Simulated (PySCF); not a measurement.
# Does the structure fit the spectrum?

A compound C₅H₁₀O₂Si gives the data below (simulated from a calculation) and was assigned the structure `C=C[C@]1(O)C[Si@@H](O)C1`.

¹³C{¹H} NMR (computed): δ 151.5 (CH), 111.5 (CH), 68.5 (CH), 66.0 (CH2), 34.0 (CH2).

¹H NMR (600 MHz, computed): δ 6.45 (d, 1H), 5.03 (m, 1H), 4.93 (s, 3H), 4.62 (m, 1H), 4.32 (m, 1H), 4.03 (m, 1H), 1.85 (m, 1H), 1.84 (m, 1H).

Theoretical values (PySCF 2.14): GFN2-xTB structure, shielding tensors at PBE0/pcSseg-1 (GIAO). A single conformation, non-relativistic, in vacuum, averaged over atoms made equivalent by symmetry, fast rotation or ring inversion.

References, each an isolated molecule treated in the same way: ¹H (31.72 ppm), ¹³C (186.93 ppm) vs TMS.

Task: Compare with the shifts computed for the proposed structure, pairing carbons in order of shift.

Result: Atom-mapped SMILES (the numbers label the heavy atoms): `[CH2:1]=[CH:2][C@:3]1([OH:4])[CH2:5][Si@@H:6]([OH:7])[CH2:8]1`. Each H is labelled by its parent atom.

| atom | computed for proposal | given list | difference |
| --- | --- | --- | --- |
| C2 | 157.4 | 151.5 | +5.9 |
| C1 | 112.7 | 111.5 | +1.2 |
| C3 | 76.8 | 68.5 | +8.3 |
| C5 | 40.9 | 66.0 | -25.1 |
| C8 | 40.9 | 34.0 | +6.9 |

The rms difference is 12.5 ppm and the largest -25.1 ppm at C5 (sp3 CH2 bonded to Si). The proposal also would give 4 carbon signals, not 5. The carbon types in order of shift don't match either: CH, CH2, C, CH2, CH2 for the proposal against CH, CH, CH, CH2, CH2 in the data. The proposal doesn't fit.

Task: Which isomer fits?

Result: `InChI=1S/C5H10O2Si/c8-7-5-1-3-6-4-2-5/h1,3,5H,2,4H2,8H3/t5-/m0/s1`.

1. Carbon types of the structure: 3 × CH, 2 × CH2, leaving 3 H on heteroatoms.
2. δC 151.5: alkene carbon bearing oxygen; an sp2 carbon further deshielded by the attached heteroatom.
3. δC 111.5: β carbon of an enol-ether or enamine type C=C; the O or N lone pair pushes π density onto this β carbon and shields it.
4. δC 68.5: allylic sp3 CH bonded to O; deshielded by the electronegative neighbour.
5. δC 66.0: sp3 CH2 bonded to O; pulled downfield by the heteroatom.

The shifts were computed for this structure.

Shifts are as computed. Against solution values, carbons near 30 ppm lie about +3 ppm off and those near 130 ppm about +5 ppm. Of 1309 compounds with measured shifts, 239 miss one by over three times the rms of a fit or turn the order of signals round; such compounds aren't used in these exercises. Multiplicities follow the n + 1 count of equivalent neighbours, as no J values were calculated; m marks all less simple cases, F and P coupling included.

Run times: of two timed runs behind this (PBE0/pcSseg-1 NMR shielding; inputs of 18 atoms), the shorter took 46 s of wall time and the longer 2 min, on one thread of Arm Neoverse V2 or Intel Xeon at 2.5 GHz. The hosts were shared, so the times are rough.
